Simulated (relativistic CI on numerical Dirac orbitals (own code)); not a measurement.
Computed by Dirac-Coulomb-Breit CI, orbitals from a KLI potential per configuration, QED by a radiative potential, unscaled Slater integrals (own radial code, finite nucleus).

The strongest absorption lines from the ground level of an ion, among the configurations computed and to levels below about 111 eV (vacuum wavelength in nm, gf): 11.429 (4.7), 11.981 (6.2), 17.539 (1.4), 18.390 (21), 18.490 (1.3), 18.997 (11), 19.656 (2.8), 36.019 (1.2).

(1) Which ion is it?
A. Cn10+
B. Fl12+
C. Ds8+
D. Cn8+

Answers

(1) A. Cn10+ has 102 electrons and the ground level 6p6 6d2 3F_2; the strongest line goes to 6p5 6d3 3G°_3. The pattern of lines fixes the number of electrons, and along that sequence the line energies rise steadily with the charge (about as its square where n changes within one kind of shell, about linearly where n is kept but much faster in heavy ions where fine structure, which grows about as Z⁴, sets the gap, and irregularly where shells cross), which fixes Z. Configurations outside the model, such as inner-shell arrays, can give stronger lines. At this charge energies of transitions that change n are usually good to better than 1 %, and those within a shell (Δn = 0) to a few per cent. Terms inside the open d or f shell come out 10 to 20 % too wide with unscaled integrals. Levels and lines within the n = 5 or 6 shells can be off by up to 10 % or somewhat more, and those that change n by about 2 %, since core polarisation is missing.

LS names give the leading component of a level, which can be under half, so a name can repeat, a term be missing and a line seem to break the LS rules.

Run time: the calculation behind this took 3.4 s (wall time) on one thread of Arm Neoverse N1. The host was shared with other jobs, which can slow a run.
